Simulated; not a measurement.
Mc, configuration [Rn] 5f14 6d10 7s2 7p3 (a chosen configuration; the ground configuration is not known).

Calculated with a radial shooting solver on a logarithmic mesh with Libxc functionals: scalar-relativistic Kohn-Sham, LDA (Slater exchange, Perdew-Wang correlation), spin-polarised, spherical densities, finite nucleus; open shells are filled with parallel spins first (spin-orbit coupling, left out, can overturn this in heavy ions); Fermi nuclear charge, rms radius 6.1 fm (estimated from 0.836 A^(1/3) + 0.57 fm).

Energy parts (Ry):
total: -100805.2448
kinetic: 136723.1342
electron-nucleus: -271644.0989
Hartree: 35505.8396
exchange-correlation: -1390.1198

Orbitals (lengths in bohr, moments of r in powers of bohr; r(max) is where P^2 peaks):
\begin{tabular}{lrrrrr}
orbital & occ. & eigenvalue (Ry) & r(max) & <r^2> & <r> \\ \hline
1s up & 1 & -15192.36 & 0.004883 & 0.0001277 & 0.009307 \\
1s down & 1 & -15192.36 & 0.004883 & 0.0001277 & 0.009307 \\
2s up & 1 & -3135.639 & 0.03249 & 0.001849 & 0.03913 \\
2s down & 1 & -3135.638 & 0.03249 & 0.001849 & 0.03913 \\
2p up & 3 & -2308.840 & 0.03071 & 0.001989 & 0.04013 \\
2p down & 3 & -2308.839 & 0.03071 & 0.001989 & 0.04013 \\
3s up & 1 & -846.3271 & 0.09464 & 0.01211 & 0.1026 \\
3s down & 1 & -846.3261 & 0.09464 & 0.01211 & 0.1026 \\
3p up & 3 & -626.6584 & 0.1042 & 0.01491 & 0.1132 \\
3p down & 3 & -626.6574 & 0.1042 & 0.01491 & 0.1132 \\
3d up & 5 & -500.6536 & 0.08664 & 0.01282 & 0.1048 \\
3d down & 5 & -500.6527 & 0.08664 & 0.01282 & 0.1048 \\
4s up & 1 & -245.3423 & 0.2101 & 0.05404 & 0.2187 \\
4s down & 1 & -245.3410 & 0.2101 & 0.05404 & 0.2187 \\
4p up & 3 & -174.3541 & 0.2378 & 0.06984 & 0.2480 \\
4p down & 3 & -174.3528 & 0.2378 & 0.06984 & 0.2480 \\
4d up & 5 & -126.5109 & 0.2408 & 0.07545 & 0.2563 \\
4d down & 5 & -126.5095 & 0.2408 & 0.07545 & 0.2563 \\
4f up & 7 & -83.08148 & 0.2022 & 0.06768 & 0.2425 \\
4f down & 7 & -83.08022 & 0.2022 & 0.06768 & 0.2425 \\
5s up & 1 & -65.71079 & 0.4169 & 0.2059 & 0.4290 \\
5s down & 1 & -65.70862 & 0.4169 & 0.2059 & 0.4290 \\
5p up & 3 & -41.83649 & 0.4818 & 0.2809 & 0.5004 \\
5p down & 3 & -41.83421 & 0.4818 & 0.2809 & 0.5004 \\
5d up & 5 & -24.20923 & 0.5291 & 0.3579 & 0.5624 \\
5d down & 5 & -24.20640 & 0.5291 & 0.3579 & 0.5624 \\
5f up & 7 & -8.22268 & 0.5771 & 0.4976 & 0.6559 \\
5f down & 7 & -8.21898 & 0.5771 & 0.4975 & 0.6558 \\
6s up & 1 & -12.99193 & 0.8166 & 0.8251 & 0.8611 \\
6s down & 1 & -12.98635 & 0.8166 & 0.8251 & 0.8611 \\
6p up & 3 & -6.32115 & 0.9934 & 1.295 & 1.077 \\
6p down & 3 & -6.31454 & 0.9934 & 1.293 & 1.076 \\
6d up & 5 & -1.60793 & 1.254 & 2.497 & 1.477 \\
6d down & 5 & -1.58295 & 1.251 & 2.443 & 1.463 \\
7s up & 1 & -1.39373 & 1.814 & 4.796 & 2.066 \\
7s down & 1 & -1.32471 & 1.798 & 4.669 & 2.039 \\
7p up & 3 & -0.36103 & 2.653 & 11.96 & 3.230 \\
7p down & 0 & -0.25896 & 2.626 & 12.88 & 3.325 \\
\end{tabular}

The highest occupied level is 7p up at -4.912 eV. Summed over all electrons, <r^2> = 94.58 bohr^2, which gives a Langevin (diamagnetic) susceptibility term of -74.9 x 10^-6 cm^3/mol. Spin moment in Bohr magnetons: 3. The density falls to 0.001 e/bohr^3 at r = 4.89 bohr. The electron density at the nucleus is 5.357e+07 e/bohr^3 (large components only). The spin density at the nucleus is -142.1 e/bohr^3 (1s -4.2, 2s 1.7, 3s 0.8, 4s 0.0, 5s 0.2, 6s -0.4, 7s -140.2).

Run time: the run behind this took 2.7 s (wall time) on one thread (processor not recorded).
